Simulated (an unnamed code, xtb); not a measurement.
Isomers of CH5FNSi in order of energy

9 gas-phase structures of CH5FNSi, found in a search over its isomers (lower ones may exist). Each was relaxed with GFN2-xTB; where two conformers were screened, the lower at r2SCAN-D4/def2-SVP is listed:

A. `FCN[SiH2]`, a doublet
B. `NC[SiH]F`, a doublet
C. `[NH]C[SiH2]F`, a doublet
D. `C[Si](N)F`, a doublet
E. `CN[SiH]F`, a doublet
F. `C[N][SiH2]F`, a doublet
G. `C[Si@H]([NH])F`, a doublet
H. `[CH2]N[SiH2]F`, a doublet
I. `N[CH][SiH2]F`, a doublet

Q: Make a reasoned guess at their ranking by r2SCAN-D4/def2-SVP single-point energy.

A: Calculated order at r2SCAN-D4/def2-SVP: D (0.000), E (0.853), H (0.888), G (0.946), I (1.228), F (1.350), B (1.515), C (1.846), A (2.438) eV. Less than 1 kcal/mol parts E and H, so the order within that pair means little.

Energies above the lowest of each column, in eV; the last columns are at BLYP-D3(BJ)/def2-SVP geometries and were run for some of them only (a dash: not run or not comparable):

```
structure  GFN2-xTB  HF/STO-3G  r2SCAN-D4/def2-SVP  BLYP-D3(BJ)/def2-SVP  CCSD(T)/def2-SVP + ΔMP2/def2-TZVPP
        D     0.253      0.000               0.000                 0.000                               0.000
        E     0.000      0.646               0.853                 0.673                               0.878
        H     0.008      0.683               0.888                     –                                   –
        G     0.734      0.199               0.946                     –                                   –
        I     0.636      1.212               1.228                     –                                   –
        F     0.139      0.564               1.350                     –                                   –
        B     1.069      1.313               1.515                     –                                   –
        C     1.126      0.857               1.846                     –                                   –
        A     1.501      1.368               2.438                     –                                   –
```

CCSD(T)/def2-SVP + ΔMP2/def2-TZVPP puts D lowest of those it was run on; GFN2-xTB picks E. Some further structures that were screened fall inside this span and aren't listed. Flexible structures stand in one conformer each, not always the lowest. Frequencies (BLYP-D3(BJ)/def2-SVP) were run for D, E alone. The ΔMP2 step shifts differences by up to 0.174 eV, which makes them less sure. Open shells are spin-unrestricted. ΔMP2 is the change of the MP2 energy from the smaller to the larger basis.

Over these structures GFN2-xTB departs from r2SCAN-D4/def2-SVP by 0.331 eV on average once a common shift is removed. The r2SCAN-D4/def2-SVP energy: about 1.2 s on a shared host (unnamed code).

Hardware for the timed runs behind this: 2 threads of Intel Xeon 6975P-C (Granite Rapids). The machines were shared, and the unnamed code was a development build.
